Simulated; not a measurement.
A nudged elastic band was laid between two geometries of C₃H₁₁NSi (16 atoms, charge 0, multiplicity 1).

All numbers below come from an electronic-structure code, RKS B3LYP-D4/def2-SVP.

```json
{
  "movable images": "5",
  "climbing image": "yes",
  "spring": "5.0 eV/Å²",
  "optimiser": "quadratic models (default)",
  "start path": "through a guess of the saddle point",
  "force threshold": "0.05 eV/Å",
  "iteration limit": "60",
  "end points": "relaxed"
}
```

Initial state:

```xyz
16
Properties=species:S:1:pos:R:3
C -0.389 -1.211 -1.745
Si 0.015 -0.591 -0.008
C 1.858 -0.270 0.207
C -0.941 1.011 0.358
N -0.672 1.458 1.728
H -0.089 -0.473 -2.507
H 0.142 -2.152 -1.963
H -1.469 -1.400 -1.864
H -0.427 -1.617 0.993
H 2.032 0.212 1.183
H 2.451 -1.198 0.160
H 2.228 0.413 -0.576
H -0.558 1.774 -0.346
H -2.018 0.884 0.104
H -1.130 2.348 1.922
H -1.055 0.790 2.398
```

Final state:

```xyz
16
Properties=species:S:1:pos:R:3
C -0.348 -1.225 -1.752
Si -0.058 -0.553 -0.011
C 1.775 -0.185 0.263
C -1.080 1.021 0.319
N -0.953 1.582 1.675
H -0.039 -0.489 -2.514
H 0.228 -2.149 -1.926
H -1.412 -1.457 -1.919
H -0.486 -1.578 0.999
H 1.950 0.249 1.262
H 2.384 -1.100 0.189
H 2.151 0.532 -0.486
H -0.805 1.803 -0.413
H -2.148 0.816 0.121
H 0.017 1.834 1.866
H -1.198 0.877 2.372
```

Question: Which bonds break or form, and what moves?

Answer: No bond is made or broken. The height of N5 over the plane of its neighbours goes from 0.38 to -0.39 Å.

Question: What energy profile does the band end with?

Answer: The run converged. The highest image is number 3 of 0 to 6, 5.0 kcal/mol above the first end and 3.9 kcal/mol above the last; the last end lies 1.0 kcal/mol above the first. A vibrational analysis at the climbing image gives one clearly imaginary mode, 620i cm⁻¹: a first-order saddle point.

| image | path coordinate (Å) | energy (kcal/mol) | height of N5 over the plane of its neighbours (Å) |
| --- | --- | --- | --- |
| 0 | 0.00 | 0.0 | 0.38 |
| 1 | 0.25 | 0.2 | 0.36 |
| 2 | 0.50 | 2.4 | 0.20 |
| 3 | 0.74 | 5.0 | -0.05 |
| 4 | 1.13 | 2.5 | -0.34 |
| 5 | 1.51 | 1.4 | -0.38 |
| 6 | 1.89 | 1.0 | -0.39 |

Question: What is the geometry of the highest image?

Answer: 
```xyz
16
Properties=species:S:1:pos:R:3:forces:R:3
C -0.378 -1.232 -1.761 0.01 0.00 0.00
Si -0.025 -0.582 -0.024 -0.01 -0.02 -0.02
C 1.808 -0.216 0.228 0.00 0.01 0.00
C -1.025 0.996 0.334 0.01 0.00 -0.01
N -0.901 1.398 1.714 -0.01 -0.01 0.02
H -0.080 -0.494 -2.525 0.00 0.00 0.00
H 0.174 -2.165 -1.963 0.00 0.00 0.00
H -1.452 -1.442 -1.897 0.00 0.00 0.00
H -0.447 -1.613 0.982 -0.01 0.01 0.00
H 1.943 0.317 1.183 0.00 0.00 0.00
H 2.418 -1.133 0.255 -0.01 0.00 0.00
H 2.197 0.428 -0.578 0.00 0.00 0.00
H -0.607 1.786 -0.317 0.01 0.00 -0.01
H -2.080 0.875 -0.006 0.00 0.00 0.00
H -0.677 2.346 1.969 0.00 0.00 0.00
H -0.892 0.709 2.451 0.01 0.01 0.01
```

Question: What are the harmonic wavenumbers there?

Answer: 620i, 89, 132, 153, 163, 183, 197, 231, 316, 595, 617, 634, 682, 703, 767, 825, 858, 901, 913, 1015, 1135, 1260, 1266, 1271, 1298, 1432, 1433, 1439, 1445, 1459, 1592, 2164, 2905, 3024, 3025, 3031, 3111, 3113, 3116, 3122, 3631, 3754 cm⁻¹.

Run time: 2.4 min on 2 threads of Intel(R) Xeon(R) CPU @ 2.80GHz (Skylake/Cascade Lake) (shared host), peak memory 0.35 GiB.
